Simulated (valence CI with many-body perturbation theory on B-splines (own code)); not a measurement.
Results of a calculation; reference values are marked as such.
At⁶²⁺ in three bases

Method: relativistic CI+MBPT: five valence electrons over a frozen Dirac-Fock core [Ar], radial functions for each j: 7 s, 7 p, 8 d, 6 f, 4 g, 1 h, with the one-electron correlation potential Σ1 (screened to all orders), the two-electron term Σ2, the three-electron term Σ3, Breit, model QED; selected single and double excitations, second order for the rest, scaled by the run's own slope (own B-spline code, finite nucleus).

The last digits are not significant, and no measured levels were compared; by estimate large intervals hold to a few tenths of a per cent, small ones and those within an open d or f shell to about a per cent. Among the levels kept, up to 500 cm⁻¹ of a level comes from second order outside the variational space, and about a tenth of that is noise between levels of different J, which matters for small intervals. The list stops below the first excitations out of the core. Only levels of the ground parity were solved; by the run's estimate the other parity begins above the list, which can be wrong where configurations are misplaced.

The reference run has the lowest level (3d3/2^4 3d5/2) J=5/2 and an ionisation energy of 6759.27 eV. Its largest variational space holds 19996 state functions.

Levels are named by their leading jj configuration (3d3/2^4 stands for four electrons in 3d with j = 3/2), which in mixed levels can hold well under half, so a name can repeat and another be missing. Letters in brackets count levels of one name in rising energy.

Changed runs:
A. basis 6 s, 6 p, 5 d, 5 f, 1 g
B. basis 5 s, 5 p, 4 d, 4 f

Excitation energies of the reference run in cm⁻¹, and shifts in cm⁻¹:

```tsv
Level	Reference	A	B
(3d3/2^3 3d5/2^2) J=5/2 [a]	986470	-272	-610
(3d3/2^3 3d5/2^2) J=7/2 [a]	1091690	-69	+178
(3d3/2^3 3d5/2^2) J=11/2	1098170	+16	+223
(3d3/2^3 3d5/2^2) J=3/2 [a]	1114930	-116	+77
(3d3/2^3 3d5/2^2) J=9/2	1158940	+23	+643
(3d3/2^3 3d5/2^2) J=5/2 [b]	1200860	+31	+930
(3d3/2^3 3d5/2^2) J=7/2 [b]	1240260	+88	+1020
(3d3/2^3 3d5/2^2) J=1/2	1250100	-25	+933
(3d3/2^3 3d5/2^2) J=3/2 [b]	1426000	+175	+1506
(3d3/2^2 3d5/2^3) J=5/2 [a]	2066780	-363	-712
(3d3/2^2 3d5/2^3) J=11/2	2149750	-141	-13
(3d3/2^2 3d5/2^3) J=7/2 [a]	2152390	-232	-14
Ionisation energy (eV)	6759.27	-0.10	-0.21
```

Time and hardware: 3 timed runs behind this needed 27 to 62 s of wall time each, on one thread of AMD EPYC 7R43 (Zen 3). The hosts were shared, so the times are rough.
